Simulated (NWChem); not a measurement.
System: C₂H₄O₃Si; SMILES O1[SiH2]OC1C=O

The following NWChem deck was run.

```
start job
memory heap 200 mb stack 900 mb global 1100 mb
geometry units angstroms noautosym nocenter noautoz
  O      0.007871    -2.740032     0.000000
  C      0.394715    -1.607698     0.000000
  C     -0.526208    -0.396002     0.000000
  O     -0.218101     0.446907    -1.101575
  Si     0.211067     1.661811     0.000000
  O     -0.218101     0.446907     1.101575
  H      1.483587    -1.336519     0.000000
  H     -1.582441    -0.720094     0.000000
  H     -0.660437     2.865870     0.000000
  H      1.645772     2.050870     0.000000
end
basis spherical
  O library 6-31g*
  C library 6-31g*
  Si library 6-31g*
  H library 6-31g*
end
dft
  xc b3lyp
  iterations 150
end
property
  shielding 9 1 2 3 4 5 7 8 9 10
end
task dft property
```

Structure relaxed at the PBE0/def2-SVP level. B3LYP is NWChem's, with the RPA form of VWN correlation.

GIAO values for the isolated, static molecule; σ is the absolute isotropic shielding, δ = σ(reference) − σ with the isolated reference molecule computed at the same levels (13C: tetramethylsilane, 1H: tetramethylsilane, 17O: water, 29Si: tetramethylsilane).

Atoms are numbered as in the input.

Task: Give the results of this calculation. (B3LYP/6-31G* (spherical d), GIAO.) Quantities: δ O1 (ppm); δ C2 (ppm); δ C3 (ppm); δ O4 (ppm); δ Si5 (ppm); δ H8 (ppm); δ H9 (ppm).

Result: The δ O1 (ppm) is 604.9. The δ C2 (ppm) comes out as 180.9 and the δ C3 (ppm) is 102.3. The δ O4 (ppm) is 79.1 and the δ Si5 (ppm) is 45.5. The δ H8 (ppm) is 5.55 and the δ H9 (ppm) is 6.24.
